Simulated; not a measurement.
Species: C₄H₁₄GeO, charge 0, multiplicity 1. SMILES: O.[CH3][Ge]([CH3])([CH3])[CH3]
Coordinates optimised at B3LYP-D3(BJ)/def2-TZVP:
```xyz
20

Ge    -0.3589    -0.0973    -0.3184
C     -0.8708    -1.1188     1.2813
C     -0.2639     1.8216     0.1309
C     -1.6942    -0.3497    -1.7469
C      1.3967    -0.7211    -0.9656
H     -1.8363    -0.7827     1.6618
H     -0.9421    -2.1828     1.0525
H     -0.1167    -0.9764     2.0555
H      0.1274     2.3992    -0.7079
H     -1.2564     2.2031     0.3745
H      0.3796     1.9738     0.9974
H     -2.6763    -0.0073    -1.4181
H     -1.7708    -1.4039    -2.0166
H     -1.4149     0.2133    -2.6385
H      1.3058    -1.7226    -1.3885
H      2.1154    -0.7682    -0.1472
H      1.7833    -0.0587    -1.7417
O      2.4136     0.5305     2.2083
H      2.5159     1.2168     2.8759
H      2.5541     0.9742     1.3650
```
Charge 0, spin multiplicity 1.

Computed values are from the program. Valence correlation only, unless marked. Open shells are spin-unrestricted. No spin-orbit coupling. Frozen are the shells of the preceding noble gas and the d and f shells that filled before the atom's block. Non-relativistic. CBS(X,Y): correlation extrapolated as X^-3; Hartree-Fock from the larger set. [CCSD(T)-MP2]/basis is that difference in the basis named.

Question: What is the dipole moment at CCSD(T)/aug-cc-pVDZ?

Answer: 1.61 D.

Question: What is the total energy at RI-MP2/CBS(aug-cc-pVTZ,aug-cc-pVQZ)+[CCSD(T)-MP2]/aug-cc-pVTZ?

Answer: -2311.3773 Eh.

Question: What is the atomisation energy De at RI-MP2/CBS(aug-cc-pVTZ,aug-cc-pVQZ)+[CCSD(T)-MP2]/aug-cc-pVTZ?

Answer: 1737.9 kcal/mol.

Question: What is the T1 diagnostic at CCSD/aug-cc-pVTZ?

Answer: 0.009.
